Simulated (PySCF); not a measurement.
MoCpCl2(NCMe), C₇H₈Cl₂MoN (quartet state).
Cartesian coordinates in Å at the PBE0-D3(BJ)/def2-SVP level; atoms count from 1:
```
atom  x, y, z in Å
Mo1    0.324    0.791   -0.156
C2     1.130    2.151    1.539
C3     1.856    0.925    1.592
C4     0.947   -0.115    1.907
C5    -0.351    0.465    2.058
C6    -0.233    1.859    1.835
H7     1.542    3.132    1.307
H8     2.916    0.805    1.376
H9     1.194   -1.171    2.011
H10   -1.269   -0.069    2.298
H11   -1.050    2.579    1.840
Cl12   2.046    0.750   -1.774
Cl13  -1.120    2.170   -1.423
N14   -0.533   -0.878   -1.135
C15   -0.974   -1.710   -1.805
C16   -1.518   -2.728   -2.674
H17   -1.325   -2.450   -3.721
H18   -2.603   -2.816   -2.521
H19   -1.042   -3.698   -2.469
```

Level of theory: PBE0-D3(BJ)/def2-SVP geometry optimisation, gas phase, def2 core potentials past Kr in PySCF.

Masses are those of the commonest isotopes; rigid-rotor values at the optimised geometry. The values belong to one conformer.

Q: What are A, B and C (cm⁻¹)?

A: Ia = 576.92, Ib = 977.87, Ic = 1011.47 u·Å²; 505379 MHz·u·Å²/I gives 876.0, 516.8 and 499.6 MHz, that is A = 0.02922, B = 0.01724, C = 0.01667 cm⁻¹.

Q: Classify the top.

A: A near-prolate asymmetric top; Ray's κ = -0.909.

Q: Is it planar, by Δ = Ic − Ia − Ib?

A: Not planar: Δ = Ic − Ia − Ib = -543.32 u·Å². For a rigid frame Δ = −2 Σ m c², so Σ m c² = 271.66 u·Å² lies off the ab plane: 14.96 from hydrogen and 256.70 from heavier atoms. The atom farthest from that plane is 2.19 Å away.

Q: List the rotational levels J(Ka,Kc) to J = 2 (MHz).

A: Above 0(0,0):
J = 1: 1(0,1) 1016, 1(1,1) 1376, 1(1,0) 1393
J = 2: 2(0,2) 3049, 2(1,2) 3391, 2(1,1) 3443, 2(2,1) 4520, 2(2,0) 4521
Those of J = 1 are B + C, A + C and A + B.

Q: Predict some low-J microwave lines.

A: The dipole components are |μa| = 3.34 D, |μb| = 6.90 D, |μc| = 0.15 D. The squared components, which scale the intensities, stand as 0.23 : 1.00 : 0.00 (a : b : c). Some lines, for components of 0.1 D or more:

```
type  branch         J(Ka,Kc)   MHz  lower level (cm⁻¹)
   c       Q  5(2,4) ← 5(1,4)   977               0.525
   c       Q  4(2,3) ← 4(1,3)  1019               0.354
   b       Q  2(2,1) ← 2(1,2)  1129               0.113
   c       R  1(1,0) ← 0(0,0)  1393               0.000
   b       R  2(1,2) ← 1(0,1)  2375               0.034
   a       R  3(1,3) ← 2(1,2)  3023               0.113
   a       R  3(2,2) ← 2(2,1)  3049               0.151
   c       R  2(2,1) ← 1(1,1)  3145               0.046
   a       R  4(1,4) ← 3(1,3)  4030               0.214
   c       R  3(2,1) ← 2(1,1)  4130               0.115
   c       R  3(3,1) ← 2(2,1)  4889               0.151
   a       R  5(4,1) ← 4(4,0)  5084               0.535
   c       R  4(3,1) ← 3(2,1)  5903               0.253
```

For this open shell read J as N, the rotation without spin; fine and hyperfine splittings come on top. Not checked by PBE0-D3(BJ)/def2-SVP frequencies. ⟨S²⟩ = 3.772 (exact for a quartet: 3.75). These are rigid-rotor constants of the computed structure; measured ground-state constants (B0) also hold zero-point vibration. A rigid rotor knows nothing of internal rotation, which can split or shift real lines. Quadrupole hyperfine structure (14N, 35Cl) is left out.

Time: 12 min; peak memory 1.6 GiB. Hardware: an AMD EPYC 9B45 with one thread, shared host with 96 logical CPUs at a one-minute load of 25. That covers the optimisation of the geometry.
